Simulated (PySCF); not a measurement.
Job file and geometry (Å, from GFN2-xTB) of an NMR shielding run on SMILES C[Si@@H](N)[SiH2]Br, CH8BrNSi2, GIAO PBE0/pcSseg-1 NMR shielding, non-relativistic, gas phase in PySCF 2.14.0, density-fitted response routines; density fitting, a coarse starting grid and PySCF grid level 2 are the driver's defaults:

```
$ OMP_NUM_THREADS=1 python probes_run.py task.json out

{"job": {"kind": "nmr", "xc": "PBE0", "basis": "pcSseg-1"}, "charge": 0, "multiplicity": 1}
C     -1.724430     0.504068    -0.614249
Si    -0.338135    -0.382362     0.320069
N      0.291961    -1.573894    -0.752549
Si     1.441879     1.029557     0.719887
Br     3.127827    -0.197094     1.537943
H     -1.374778     0.923013    -1.552874
H     -2.535939    -0.179137    -0.843093
H     -2.139381     1.314319    -0.022773
H     -0.901860    -0.912016     1.582188
H     -0.335605    -2.170908    -1.267375
H      1.117984    -2.091305    -0.495080
H      2.097022     1.704001    -0.400275
H      1.269066     2.032246     1.770453
```

Question: Write the output of this run.

Answer: 
```
coarse grid: 50232 points
cycle   1  E = -3249.8599717748  dE = -9.929e-01  |g| = 8.266e-01  |ddm| = 3.258e+00
cycle   2  E = -3249.8289266076  dE =  3.105e-02  |g| = 6.912e-01  |ddm| = 1.010e+00
cycle   3  E = -3249.9163118079  dE = -8.739e-02  |g| = 2.085e-01  |ddm| = 7.832e-01
cycle   4  E = -3249.9253969014  dE = -9.085e-03  |g| = 3.597e-02  |ddm| = 1.941e-01
cycle   5  E = -3249.9255797232  dE = -1.828e-04  |g| = 1.108e-02  |ddm| = 3.463e-02
cycle   6  E = -3249.9256103500  dE = -3.063e-05  |g| = 1.417e-03  |ddm| = 1.076e-02
cycle   7  E = -3249.9256106746  dE = -3.245e-07  |g| = 3.721e-04  |ddm| = 1.644e-03
final grid: 102104 points
cycle   8  E = -3249.9256288747  dE = -5.579e-08  |g| = 3.584e-04  |ddm| = 1.577e-03
cycle   9  E = -3249.9256288788  dE = -4.148e-09  |g| = 3.460e-04  |ddm| = 6.586e-04
cycle  10  E = -3249.9256288936  dE = -1.473e-08  |g| = 1.791e-05  |ddm| = 2.893e-04
cycle  11  E = -3249.9256288936  dE = -4.366e-11  |g| = 8.788e-06  |ddm| = 2.647e-05
converged SCF energy = -3249.9256288936

GIAO shielding tensors (ppm)
atom      isotropic    diamagn.    paramagn.     s11        s22        s33       span
  0 C      190.386     253.995     -63.609    180.451    193.717    196.989     16.537
  1 Si     380.536     879.512    -498.976    348.490    372.523    420.594     72.104
  2 N      261.478     317.260     -55.782    229.780    257.199    297.456     67.676
  3 Si     388.086     877.825    -489.739    336.216    382.076    445.967    109.751
  4 Br    2947.198    3124.532    -177.334   2843.723   2980.559   3017.312    173.589
  5 H       31.404      31.231       0.173     27.057     29.107     38.048     10.991
  6 H       31.175      29.988       1.187     26.678     28.510     38.338     11.660
  7 H       31.722      30.411       1.311     27.084     28.922     39.159     12.075
  8 H       26.313      29.177      -2.864     23.527     23.964     31.448      7.921
  9 H       31.594      30.834       0.760     23.372     27.954     43.456     20.084
 10 H       31.144      31.034       0.110     21.853     29.272     42.307     20.455
 11 H       26.410      28.367      -1.957     21.279     25.325     32.627     11.349
 12 H       26.573      28.111      -1.538     21.312     25.776     32.632     11.320
```

Relativistic effects, spin–orbit coupling among them, are left out; they matter for Br and for the light atoms bonded to it.

Size and cost of the density-fitted run: 163 basis functions, 22 s wall time on 1 thread of an Intel Xeon Platinum 8488C, shared host; peak memory 0.79 GiB.
